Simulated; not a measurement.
Results of a calculation; reference values are marked as such.
All-electron atom: At26+ in [Kr] 4d10 4f13.

Level of theory: scalar-relativistic Kohn-Sham, XLYP, spin-unpolarised, spherical densities, finite nucleus; Fermi nuclear charge, rms radius 5.5391 fm (a radial shooting solver on a logarithmic mesh with Libxc functionals).

Energy parts (hartree):
total: -22568.1171
kinetic: 25798.2026
electron-nucleus: -54949.4496
Hartree: 6969.3720
exchange-correlation: -386.2421

Orbitals (lengths in bohr, moments of r in powers of bohr; r(90%) holds 90 % of the orbital's charge):
| orbital | occ. | eigenvalue (hartree) | <r> | r(90%) |
|---|---|---|---|---|
| 1s | 2 | -3550.297 | 0.01529 | 0.0281 |
| 2s | 2 | -665.4507 | 0.06429 | 0.100 |
| 2p | 6 | -570.2378 | 0.05880 | 0.0960 |
| 3s | 2 | -181.8908 | 0.1657 | 0.243 |
| 3p | 6 | -154.8436 | 0.1682 | 0.251 |
| 3d | 10 | -128.5319 | 0.1524 | 0.236 |
| 4s | 2 | -61.83304 | 0.3595 | 0.514 |
| 4p | 6 | -52.84462 | 0.3823 | 0.551 |
| 4d | 10 | -42.86060 | 0.3953 | 0.583 |
| 4f | 13 | -31.98539 | 0.3912 | 0.603 |
| 5s | 0 | -29.09691 | 0.7024 | 0.980 |
| 5p | 0 | -25.85892 | 0.7565 | 1.06 |
| 5d | 0 | -22.03866 | 0.8186 | 1.16 |
| 5f | 0 | -18.02120 | 0.8899 | 1.28 |

The highest occupied level is 4f at -870.37 eV. For comparison, the ionisation energy in NIST's Atomic Spectra Database is 860 eV (theoretical). In exact Kohn-Sham theory the highest level is minus the ionisation energy, but local and semilocal functionals leave it too shallow, through self-interaction and a potential that decays too fast; potentials with the right tail come closer. The electron density at the nucleus is 3.803e+06 e/bohr^3 (large components only). Summed over all electrons, <r^2> = 5.959 bohr^2, which gives a Langevin (diamagnetic) susceptibility term of -4.72 x 10^-6 cm^3/mol. The density falls to 0.001 e/bohr^3 at r = 1.27 bohr.

Beside tabulated values, note that spin-unpolarised runs miss the spin-polarisation part of the exchange energy of open shells, and scalar-relativistic runs lack spin-orbit coupling.

Time and hardware: the run behind this took 0.17 s (wall time) on one thread (processor not recorded).
